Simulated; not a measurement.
Results of a calculation; reference values are marked as such.
Correlation energies from several functionals, in hartree. Species: Am [Rn] 5f7 7s2; Xe [Xe]; Ba2+ [Xe]; Th4+ [Rn]. Level of theory: non-relativistic Kohn-Sham, exchange-only LDA, spin-polarised, spherical densities, point nucleus (a radial shooting solver on a logarithmic mesh with Libxc functionals). Every spin shell is full or empty, so the densities are truly spherical. Functionals are evaluated on that one density, not self-consistently.

functional       Am       Xe     Ba2+     Th4+
PW92        -10.013  -5.1757  -5.2957  -9.2435
Wigner      -5.0412  -2.8807  -2.9007  -4.6798
Chachiyo    -9.9019  -5.1083  -5.2288  -9.1485
PBE         -5.9678  -2.9129  -2.9739  -5.4518
LYP         -5.1559  -2.7448  -2.7932  -4.7582
P86         -6.6984  -3.3047  -3.3732  -6.1282
TPSS        -5.9657  -2.9149  -2.9756  -5.4493
SCAN        -6.0401  -2.9059  -2.9653  -5.4777
r2SCAN      -6.0520  -2.9246  -2.9848  -5.4991

Time and hardware: 4 timed runs behind this took 0.18 to 0.29 s of wall time each, on one thread (processor not recorded).
